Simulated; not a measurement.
# Nudged elastic band run: ClH₅O₄Sn

Input file:

```yaml
crystal:
  periodic: [false, false, false]
  atoms:
    - { symbol: Sn, position_ang: [-0.036323, 0.042675, 0.232848] }
    - { symbol: Cl, position_ang: [-0.445795, -0.38504, 2.509621] }
    - { symbol: O, position_ang: [1.8069, -0.241267, -0.351877] }
    - { symbol: H, position_ang: [1.928291, -0.993759, -0.912794] }
    - { symbol: O, position_ang: [-1.061405, 1.497775, -0.533424] }
    - { symbol: H, position_ang: [-1.787275, 1.202209, -1.064378] }
    - { symbol: O, position_ang: [-0.898232, -1.509497, -0.603611] }
    - { symbol: H, position_ang: [-1.27414, -2.170257, -0.041839] }
    - { symbol: O, position_ang: [1.259243, 1.819112, 1.100575] }
    - { symbol: H, position_ang: [2.150416, 1.618797, 0.834493] }
    - { symbol: H, position_ang: [1.248822, 1.991554, 2.032987] }
basis:
  gaussian: { orbitals: def2-SVP }
hamiltonian:
  xc: hf
neb:
  order_check: false
  images: 7
  f_tol: 0.05
  max_iterations: 60
  final_atoms:
    - { symbol: Sn, position_ang: [0.24801127, 0.28548282, -0.38936963] }
    - { symbol: Cl, position_ang: [-0.18873435, -0.28562442, 3.69950713] }
    - { symbol: O, position_ang: [1.54515673, -0.22582308, -1.73199586] }
    - { symbol: H, position_ang: [1.91981274, -1.09317482, -1.68470509] }
    - { symbol: O, position_ang: [-0.93304695, 1.58833075, -1.1932101] }
    - { symbol: H, position_ang: [-1.12147299, 1.51966245, -2.11760139] }
    - { symbol: O, position_ang: [-0.59191261, -1.31078368, 0.2962004] }
    - { symbol: H, position_ang: [-0.8036107, -1.33797205, 1.22033829] }
    - { symbol: O, position_ang: [1.04582722, 1.18246796, 1.15502714] }
    - { symbol: H, position_ang: [1.30051978, 2.08933526, 1.06434199] }
    - { symbol: H, position_ang: [0.46995186, 0.46040081, 2.88406813] }
  initial_path:
    images:
      - { positions_ang: [[-0.036323, 0.042675, 0.232848], [-0.445795, -0.38504, 2.509621], [1.8069, -0.241267, -0.351877], [1.928291, -0.993759, -0.912794], [-1.061405, 1.497775, -0.533424], [-1.787275, 1.202209, -1.064378], [-0.898232, -1.509497, -0.603611], [-1.27414, -2.170257, -0.041839], [1.259243, 1.819112, 1.100575], [2.150416, 1.618797, 0.834493], [1.248822, 1.991554, 2.032987]] }
      - { positions_ang: [[-0.02662658, 0.03110379, 0.1748985], [-0.34024139, -0.28044236, 2.57238565], [1.81938451, -0.18450435, -0.42243161], [1.98950386, -0.98734707, -0.86833307], [-1.02423374, 1.52029058, -0.57049026], [-1.80761633, 1.24041845, -1.02578907], [-0.90276241, -1.53479131, -0.61242946], [-1.30029258, -2.14405018, 0.00245718], [1.24018612, 1.81232778, 1.00064076], [2.10136254, 1.58536572, 0.94494525], [1.14183801, 1.81393096, 2.00674714]] }
      - { positions_ang: [[-0.01693017, 0.01953257, 0.11694899], [-0.23468777, -0.17584471, 2.63515031], [1.83186901, -0.12774169, -0.49298621], [2.05071672, -0.98093514, -0.82387214], [-0.98706248, 1.54280616, -0.60755652], [-1.82795766, 1.2786279, -0.98720015], [-0.90729282, -1.56008561, -0.62124793], [-1.32644517, -2.11784337, 0.04675337], [1.22112924, 1.80554355, 0.90070651], [2.05230908, 1.55193444, 1.0553975], [1.03485401, 1.63630791, 1.98050727]] }
      - { positions_ang: [[-0.00723375, 0.00796136, 0.05899949], [-0.12913416, -0.07124707, 2.69791496], [1.84435352, -0.07097904, -0.56354082], [2.11192957, -0.97452322, -0.77941121], [-0.94989121, 1.56532173, -0.64462278], [-1.84829899, 1.31683735, -0.94861122], [-0.91182323, -1.58537992, -0.63006639], [-1.35259775, -2.09163655, 0.09104955], [1.20207236, 1.79875933, 0.80077227], [2.00325563, 1.51850315, 1.16584975], [0.92787002, 1.45868487, 1.95426741]] }
      - { positions_ang: [[0.00246266, -0.00360985, 0.00104999], [-0.02358055, 0.03335057, 2.76067961], [1.85683803, -0.01421639, -0.63409542], [2.17314243, -0.96811129, -0.73495028], [-0.91271995, 1.58783731, -0.68168905], [-1.86864032, 1.3550468, -0.9100223], [-0.91635364, -1.61067422, -0.63888485], [-1.37875034, -2.06542974, 0.13534573], [1.18301548, 1.79197511, 0.70083802], [1.95420217, 1.48507187, 1.27630201], [0.82088602, 1.28106182, 1.92802754]] }
      - { positions_ang: [[0.06384982, 0.06866332, -0.09655492], [-0.064869, -0.04639318, 2.99538649], [1.7789177, -0.06711806, -0.90857053], [2.10981001, -0.99937717, -0.97238898], [-0.9178017, 1.58796067, -0.80956931], [-1.68184849, 1.39620071, -1.21191707], [-0.83524339, -1.53570159, -0.40511354], [-1.23496543, -1.88356531, 0.40659387], [1.14871842, 1.63959832, 0.8143853], [1.79078157, 1.63613772, 1.223312], [0.73315248, 1.07589657, 2.16703769]] }
      - { positions_ang: [[0.12523697, 0.14093648, -0.19415982], [-0.10615745, -0.12613693, 3.23009337], [1.70099738, -0.12001973, -1.18304564], [2.04647759, -1.03064305, -1.20982769], [-0.92288345, 1.58808403, -0.93744957], [-1.49505666, 1.43735462, -1.51381184], [-0.75413313, -1.46072895, -0.17134222], [-1.09118052, -1.70170089, 0.67784201], [1.11442135, 1.48722154, 0.92793258], [1.62736097, 1.78720356, 1.170322], [0.64541894, 0.87073132, 2.40604784]] }
      - { positions_ang: [[0.18662412, 0.21320965, -0.29176473], [-0.1474459, -0.20588067, 3.46480025], [1.62307705, -0.1729214, -1.45752075], [1.98314516, -1.06190894, -1.44726639], [-0.9279652, 1.58820739, -1.06532984], [-1.30826482, 1.47850854, -1.81570662], [-0.67302287, -1.38575632, 0.06242909], [-0.94739561, -1.51983647, 0.94909015], [1.08012429, 1.33484475, 1.04147986], [1.46394038, 1.93826941, 1.117332], [0.5576854, 0.66556606, 2.64505798]] }
      - { positions_ang: [[0.24801127, 0.28548282, -0.38936963], [-0.18873435, -0.28562442, 3.69950713], [1.54515673, -0.22582308, -1.73199586], [1.91981274, -1.09317482, -1.68470509], [-0.93304695, 1.58833075, -1.1932101], [-1.12147299, 1.51966245, -2.11760139], [-0.59191261, -1.31078368, 0.2962004], [-0.8036107, -1.33797205, 1.22033829], [1.04582722, 1.18246796, 1.15502714], [1.30051978, 2.08933526, 1.06434199], [0.46995186, 0.46040081, 2.88406813]] }
```

Run as:

```bash
$ dft run input.yaml --threads 4 --pin off --max-ram 5120MiB --backend cpu --events-out ev --progress --plain --runs-dir out
```

Output, in part (warnings, iteration lines, the closing report on the highest movable image, with atoms numbered from 0):

```
NEB end point (image 0): max|allowed force component| = 2.431e-2 eV/Å (the criterion of neb.relax_end_points is 1.000e-2)
NEB end point (image 8): max|allowed force component| = 1.965e-2 eV/Å (the criterion of neb.relax_end_points is 1.000e-2)
NEB iter   1: max|band force component| = 4.978e1 eV/Å  barrier→ = 9.8306 eV  barrier← = 8.7857 eV  Δτ_max = 0.2000 Å  (270 SCF iters)
NEB iter   2: max|band force component| = 5.332e0 eV/Å  barrier→ = 2.3521 eV  barrier← = 1.3071 eV  Δτ_max = 0.2000 Å  (223 SCF iters)
NEB iter   3: max|band force component| = 3.900e0 eV/Å  barrier→ = 1.8393 eV  barrier← = 0.7943 eV  Δτ_max = 0.1992 Å  (220 SCF iters)
NEB iter   4: max|band force component| = 1.716e0 eV/Å  barrier→ = 1.7003 eV  barrier← = 0.6554 eV  Δτ_max = 0.1949 Å  (214 SCF iters)
NEB iter   5: max|band force component| = 1.116e0 eV/Å  barrier→ = 1.5560 eV  barrier← = 0.5110 eV  Δτ_max = 0.2000 Å  (201 SCF iters)
NEB iter   6: max|band force component| = 1.001e0 eV/Å  barrier→ = 1.6318 eV  barrier← = 0.5868 eV  Δτ_max = 0.1999 Å  (198 SCF iters)
NEB iter   7: max|band force component| = 7.439e-1 eV/Å  barrier→ = 1.6369 eV  barrier← = 0.5920 eV  Δτ_max = 0.1990 Å  (207 SCF iters)
NEB iter   8: max|band force component| = 4.617e-1 eV/Å  barrier→ = 1.5657 eV  barrier← = 0.5207 eV  CI = image 4  Δτ_max = 0.1974 Å  (194 SCF iters)
NEB iter   9: max|band force component| = 3.470e-1 eV/Å  barrier→ = 1.5513 eV  barrier← = 0.5063 eV  CI = image 4  Δτ_max = 0.2000 Å  (218 SCF iters)
NEB iter  10: max|band force component| = 5.740e-1 eV/Å  barrier→ = 1.5058 eV  barrier← = 0.4608 eV  CI = image 4  Δτ_max = 0.1004 Å  (205 SCF iters)
NEB iter  11: max|band force component| = 4.396e-1 eV/Å  barrier→ = 1.4976 eV  barrier← = 0.4527 eV  CI = image 4  Δτ_max = 0.0999 Å  (204 SCF iters)
NEB iter  12: max|band force component| = 3.189e-1 eV/Å  barrier→ = 1.4870 eV  barrier← = 0.4421 eV  CI = image 4  Δτ_max = 0.1000 Å  (200 SCF iters)
NEB iter  13: max|band force component| = 3.193e-1 eV/Å  barrier→ = 1.4713 eV  barrier← = 0.4263 eV  CI = image 4  Δτ_max = 0.0500 Å  (195 SCF iters)
NEB iter  14: max|band force component| = 3.071e-1 eV/Å  barrier→ = 1.4631 eV  barrier← = 0.4181 eV  CI = image 4  Δτ_max = 0.0499 Å  (198 SCF iters)
NEB iter  15: max|band force component| = 2.491e-1 eV/Å  barrier→ = 1.4575 eV  barrier← = 0.4126 eV  CI = image 4  Δτ_max = 0.0500 Å  (196 SCF iters)
NEB iter  16: max|band force component| = 1.737e-1 eV/Å  barrier→ = 1.4500 eV  barrier← = 0.4050 eV  CI = image 4  Δτ_max = 0.1000 Å  (198 SCF iters)
NEB iter  17: max|band force component| = 1.564e-1 eV/Å  barrier→ = 1.4387 eV  barrier← = 0.3938 eV  CI = image 4  Δτ_max = 0.1995 Å  (200 SCF iters)
NEB iter  18: max|band force component| = 1.030e-1 eV/Å  barrier→ = 1.4315 eV  barrier← = 0.3865 eV  CI = image 4  Δτ_max = 0.0614 Å  (203 SCF iters)
NEB iter  19: max|band force component| = 7.631e-2 eV/Å  barrier→ = 1.4303 eV  barrier← = 0.3853 eV  CI = image 4  Δτ_max = 0.0426 Å  (194 SCF iters)
NEB iter  20: max|band force component| = 4.748e-2 eV/Å  barrier→ = 1.4298 eV  barrier← = 0.3848 eV  CI = image 4  Δτ_max = 0.0000 Å  (440 SCF iters)
Total energy: -26527.45426857 eV, -974.8659634156 hartree
Atom 0 at     0.347005     0.144479    -0.316606 Å, force     0.006428    -0.000565     0.014051 eV/Å
Atom 1 at    -1.272055     0.727656     2.369713 Å, force     0.006754     0.000798    -0.011421 eV/Å
Atom 2 at     1.861358     0.023923    -1.503079 Å, force     0.015902     0.000393    -0.003388 eV/Å
Atom 3 at     2.081633    -0.824168    -1.860002 Å, force    -0.007054    -0.001774    -0.001459 eV/Å
Atom 4 at    -0.997553     1.302433    -1.050318 Å, force    -0.011992     0.003040    -0.006394 eV/Å
Atom 5 at    -1.660682     1.589789    -0.435862 Å, force     0.003717    -0.002387     0.000715 eV/Å
Atom 6 at    -0.095986    -1.657975     0.205733 Å, force    -0.009849     0.025128     0.008461 eV/Å
Atom 7 at    -0.711862    -1.724219     0.924344 Å, force     0.004103    -0.023619    -0.005064 eV/Å
Atom 8 at     1.132314     1.124954     1.276280 Å, force     0.011051    -0.001090    -0.009248 eV/Å
Atom 9 at     2.037513     1.098117     1.559294 Å, force     0.004431    -0.003282    -0.011082 eV/Å
Atom 10 at     0.168815     1.067312     2.033104 Å, force    -0.023491     0.003357     0.024829 eV/Å
Dipole moment:     0.571023    -0.204417    -0.014713 e Å
```

The forces met the threshold. Beside the main top the profile has a ripple of under 15 meV (maxima at images 4, 6), which may be a very shallow well or noise. A vibrational analysis at the climbing image gives one clearly imaginary mode, 1179i cm⁻¹: a first-order saddle point. The orbitals stay closed-shell, which can raise the energy where a bond breaks towards radicals; this wasn't checked here.

Final band (atoms are numbered from 1 in the order of the input):

```
image  path coordinate (Å)  energy (kcal/mol)  Sn1–Cl2 (Å)  O9–H11 (Å)  Cl2–H11 (Å)
    0                 0.00                0.0         2.35        0.95         2.96
    1                 1.07                3.2         2.37        0.95         2.81
    2                 2.14                6.6         2.41        0.95         2.73
    3                 3.21               13.7         2.56        0.96         2.24
    4                 4.29               33.0         3.19        1.23         1.52
    5                 5.41               25.0         3.73        2.00         1.29
    6                 6.53               25.1         3.84        1.97         1.29
    7                 7.65               24.4         3.96        1.98         1.29
    8                 8.77               24.1         4.15        1.96         1.29
```

Time of the run: 2.9 min on 4 threads of Arm Neoverse V2, on a shared host, peak memory 0.34 GiB.
